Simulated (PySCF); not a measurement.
A PySCF script (with the pyscf-properties extension) for the NMR shieldings of `CC[AsH]BC1CCC1`, C$_{6}$H$_{14}$AsB, on a GFN2-xTB geometry:

```python
import basis_set_exchange as bse
import numpy as np
from pyscf import gto, dft
from pyscf.prop import nmr

atoms = """
C    -3.735081    0.643158    0.123689
C    -2.587071   -0.321115    0.389358
As   -1.206416   -0.287501   -1.057922
B     0.203292   -1.300439   -0.067575
C     1.743960   -1.026632   -0.190911
C     2.249138   -0.049469   -1.274297
C     2.453560    1.034237   -0.208867
C     2.176693    0.006499    0.894320
H    -4.232370    0.396115   -0.814171
H    -3.362584    1.665162    0.047417
H    -4.472559    0.606014    0.925599
H    -2.124566   -0.091511    1.352833
H    -2.968868   -1.344406    0.449085
H    -0.674029    1.078109   -0.706010
H    -0.126373   -2.172113    0.653219
H     2.340641   -1.940885   -0.136414
H     1.520168    0.191964   -2.053022
H     3.176584   -0.368958   -1.746635
H     3.441337    1.491258   -0.184234
H     1.704023    1.823826   -0.253341
H     1.404963    0.286080    1.612346
H     3.065146   -0.300007    1.443115
"""
names = dict.fromkeys(["C", "As", "B", "H"], "pcSseg-1")
basis = {el: gto.basis.parse(bse.get_basis(n, elements=[el], fmt="nwchem")) for el, n in names.items()}
mol = gto.M(atom=atoms, basis=basis, charge=0, verbose=0)
mf = dft.RKS(mol, xc="PBE0")
mf.grids.level = 2
mf.grids.alignment = dft.numint.BLKSIZE   # the property module wants whole blocks of grid points
mf.conv_tol = 1e-9
mf.kernel()

calc = nmr.RKS(mf)   # GIAO
C = mf.mo_coeff
Co = C[:, mf.mo_occ > 0]
resp = mf.gen_response(singlet=True, hermi=2)
def vind(x):   # induced exchange potential for any number of trial vectors
    d = np.einsum("pi,xij,qj->xpq", C, 2 * x.reshape(-1, C.shape[1], Co.shape[1]), Co, optimize=True)
    return np.einsum("xpq,pi,qj->xij", resp(d - d.transpose(0, 2, 1)), C, Co, optimize=True).ravel()
mo1, _ = nmr.rhf.solve_mo1(calc, with_cphf=vind)
sigma = calc.kernel(mo1)
for i, s in enumerate(sigma):   # ppm
    w = np.linalg.eigvalsh((s + s.T) / 2)
    print("%2d %-2s iso %8.1f  s11 %8.1f  s22 %8.1f  s33 %8.1f" % (i, mol.atom_pure_symbol(i), w.mean(), *w))
```

Question: Give the expected output.

Answer: 
```
 0 C  iso    168.6  s11    155.5  s22    162.8  s33    187.5
 1 C  iso    168.3  s11    147.9  s22    172.6  s33    184.3
 2 As iso   1604.9  s11   1457.0  s22   1584.6  s33   1773.1
 3 B  iso     -2.9  s11   -104.6  s22    -19.0  s33    114.8
 4 C  iso    152.9  s11    132.8  s22    147.4  s33    178.7
 5 C  iso    159.7  s11    148.0  s22    157.1  s33    174.2
 6 C  iso    168.0  s11    156.5  s22    163.8  s33    183.5
 7 C  iso    169.0  s11    149.7  s22    166.1  s33    191.2
 8 H  iso     30.2  s11     25.9  s22     28.6  s33     36.3
 9 H  iso     30.6  s11     25.5  s22     29.8  s33     36.5
10 H  iso     30.1  s11     24.8  s22     27.0  s33     38.4
11 H  iso     29.3  s11     22.6  s22     29.7  s33     35.6
12 H  iso     30.0  s11     24.3  s22     28.5  s33     37.1
13 H  iso     28.0  s11     20.3  s22     26.4  s33     37.3
14 H  iso     22.4  s11     13.7  s22     25.2  s33     28.4
15 H  iso     28.5  s11     24.9  s22     26.6  s33     34.2
16 H  iso     29.5  s11     24.6  s22     30.8  s33     33.2
17 H  iso     29.3  s11     26.2  s22     26.9  s33     34.7
18 H  iso     29.6  s11     26.0  s22     26.6  s33     36.1
19 H  iso     29.4  s11     25.6  s22     29.3  s33     33.4
20 H  iso     30.1  s11     26.4  s22     28.8  s33     35.1
21 H  iso     29.3  s11     25.9  s22     26.7  s33     35.4
```

These numbers come from an equivalent density-fitted implementation of the same equations, which agrees with the script to about 0.01 ppm for H and up to a few tenths of a ppm for heavy atoms, so last digits may differ.

Relativistic effects, spin–orbit coupling among them, are left out; they matter for As and for the light atoms bonded to it.

Size and cost of the density-fitted run: 230 basis functions, 91 s wall time on 1 thread of an Arm Neoverse N1, shared host; peak memory 0.97 GiB.
